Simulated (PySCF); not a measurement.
Isomers of C2H11PSSi2 side by side.

PySCF, CAM-B3LYP/def2-SVPD, density fitting, gas phase; each molecule at its own GFN2-xTB geometry, one conformer. Singlet excitations by full TDDFT with frozen cores and triplets by Tamm–Dancoff TDDFT. 

Torsions of the conformers computed, which needn't be the lowest (atom-mapped SMILES):
- `[CH3:1][S:2][C@H:3]([SiH3:4])[SiH2:5][PH2:6]`: C1–S2–C3–Si4 -85°, S2–C3–Si5–P6 69°, H–P6–Si5–C3 -158°, H–P6–Si5–C3 -65°
- `[CH3:1][C@@H:2]([SiH3:3])[S:4][SiH2:5][PH2:6]`: C1–C2–S4–Si5 72°, C2–S4–Si5–P6 27°, H–P6–Si5–S4 164°, H–P6–Si5–S4 71°
- `[CH3:1][CH2:2][S:3][SiH2:4][PH:5][SiH3:6]`: C1–C2–S3–Si4 -77°, C2–S3–Si4–P5 -174°, S3–Si4–P5–Si6 -46°
- `[CH3:1][CH2:2][SiH2:3][S:4][SiH2:5][PH2:6]`: C1–C2–Si3–S4 -63°, C2–Si3–S4–Si5 177°, Si3–S4–Si5–P6 -57°, H–P6–Si5–S4 -164°, H–P6–Si5–S4 -71°
- `[CH3:1][S:2][Si@:3]([CH3:4])([SiH3:5])[PH2:6]`: C1–S2–Si3–C4 -154°, H–P6–Si3–S2 -174°, H–P6–Si3–S2 94°
- `[CH3:1][Si@H:2]([PH2:3])[CH2:4][S:5][SiH3:6]`: C1–Si2–C4–S5 -45°, Si2–C4–S5–Si6 -76°, H–P3–Si2–C1 167°, H–P3–Si2–C1 74°
- `[CH3:1][SiH2:2][Si@@H:3]([PH2:4])[S:5][CH3:6]`: C1–Si2–Si3–P4 32°, Si2–Si3–S5–C6 55°, H–P4–Si3–Si2 -77°, H–P4–Si3–Si2 -169°
- `[CH3:1][S:2][CH2:3][SiH2:4][SiH2:5][PH2:6]`: C1–S2–C3–Si4 59°, S2–C3–Si4–Si5 38°, C3–Si4–Si5–P6 -136°, H–P6–Si5–Si4 -161°, H–P6–Si5–Si4 -68°

Reference: `CS[C@H]([SiH3])[SiH2]P`, with HOMO energy -7.66 eV, LUMO energy 0.85 eV, lowest singlet excitation 5.26 eV, lowest triplet excitation 4.81 eV, mean polarisability 125.3 au and dipole moment 1.82 D.

Changes against it:

| molecule | Δ electronic energy (kcal/mol) | Δ HOMO energy (eV) | Δ LUMO energy (eV) | Δ lowest singlet excitation (eV) | Δ lowest triplet excitation (eV) | Δ mean polarisability (au) | Δ dipole moment (D) |
| --- | --- | --- | --- | --- | --- | --- | --- |
| CS[Si@](C)([SiH3])P | -26.1 | -0.16 | -0.35 | -0.20 | -0.10 | +5.8 | -0.58 |
| C[Si@H](P)CS[SiH3] | -23.0 | -0.29 | -0.04 | +0.24 | +0.25 | +1.2 | -0.44 |
| C[SiH2][Si@@H](P)SC | -24.8 | -0.27 | -0.48 | -0.13 | +0.01 | +4.4 | +0.25 |
| CSC[SiH2][SiH2]P | +1.3 | +0.07 | -0.45 | -0.16 | -0.07 | +2.7 | -0.76 |

Rows whose labels were lost:

| row | Δ electronic energy (kcal/mol) | Δ HOMO energy (eV) | Δ LUMO energy (eV) | Δ lowest singlet excitation (eV) | Δ lowest triplet excitation (eV) | Δ mean polarisability (au) | Δ dipole moment (D) |
| --- | --- | --- | --- | --- | --- | --- | --- |
| P | -42.5 | -0.65 | -0.02 | +0.72 | +0.80 | +0.6 | -1.15 |
| Q | -24.7 | -0.47 | -0.11 | +0.34 | +0.45 | +3.7 | -0.50 |
| R | -14.3 | -0.49 | -0.17 | +0.13 | +0.19 | +0.8 | -0.55 |

Q: Which row belongs to which of `C[C@@H]([SiH3])S[SiH2]P`, `CCS[SiH2]P[SiH3]` and `CC[SiH2]S[SiH2]P`?

A: P = `CC[SiH2]S[SiH2]P`, Q = `CCS[SiH2]P[SiH3]` and R = `C[C@@H]([SiH3])S[SiH2]P`. P and Q are told apart most clearly by the electronic energy (-42.5 against -24.7 kcal/mol); P and R are told apart most clearly by the electronic energy (-42.5 against -14.3 kcal/mol); Q and R are told apart most clearly by the electronic energy (-24.7 against -14.3 kcal/mol).

Q: Which row has the smallest HOMO–LUMO gap and which the largest, and does the HOMO or the LUMO shift more there?

A: Smallest, counted from the reference: `CSC[SiH2][SiH2]P`, -0.52 eV (HOMO +0.07, LUMO -0.45), the larger shift being that of the LUMO. Largest: P, +0.63 eV (HOMO -0.65, LUMO -0.02), the larger shift being that of the HOMO.

Timing: 8 timed runs behind this (TDDFT CAM-B3LYP/def2-SVPD; inputs of 17 atoms) took 75 s to 1.7 min of wall time each (median 87 s), on one thread of Arm Neoverse N1 or Arm Neoverse V1. The hosts were shared, so the times are rough.
